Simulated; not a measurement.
Ideal-gas functions of C2H2ClSi, SMILES `C#C[SiH]Cl` radical at 800 K and 1 bar, from a frequency run at PBE0-D4/def2-TZVP.

Molar mass 89.58 g/mol, point group C1 (symmetry number 1), electronic degeneracy 2, moments of inertia 37.508, 215.94, 250.984 u Å². Harmonic wavenumbers (cm⁻¹, unscaled): 118, 237, 323, 539, 623, 664, 702, 744, 764, 2124, 2223, 3461.

Use S(trans) = R[1.5 ln M + 2.5 ln T − 1.1517]; rotational temperatures θ = 24.2544 K / I; S(rot) = R[ln(√π/σ · √(T³/θAθBθC)) + 1.5]; for each mode x = 1.438777 ν̃/T, S = R[x/(eˣ − 1) − ln(1 − e⁻ˣ)] and H = RT x/(eˣ − 1); 1 cm⁻¹ = 0.0119627 kJ/mol; R = 8.31446 J/(mol·K).

By hand: the entropy, in J/(mol·K).

Translation 185.4. Rotation: θ = 0.6466, 0.1123, 0.0966 K, giving 121.2. Vibration, mode by mode: 21.22, 15.47, 12.95, 8.89, 7.79, 7.32, 6.91, 6.49, 6.30, 0.90, 0.78, 0.12, in all 95.1. Electronic 5.8. Sum 407.5 J/(mol·K).

By hand: H − E and G − E in kJ/mol, counted from the electronic energy.

Zero-point energy ½ × 12522 × 0.0119627 = 74.9; thermal vibration 37.9; translation, rotation and pV give 4 RT = 26.6. H − E = 139.4 kJ/mol, and G − E = 139.4 − 800 × 407.5/1000 = -186.6 kJ/mol.

Vibration gives 23 % of the entropy, 21.2 J/(mol·K) of it from the mode under 150 cm⁻¹: soft modes count most, and the harmonic formula is weakest for them. The sum counts one conformer and one mirror image; others add a mixing term.

Wall-clock times of runs on this molecule (6 atoms): PBE0-D4/def2-TZVP relaxation, 58 s; PBE0-D4/def2-TZVP vibrational analysis, 2.8 min. They ran on 2 threads (processor not recorded). The program was a development build.
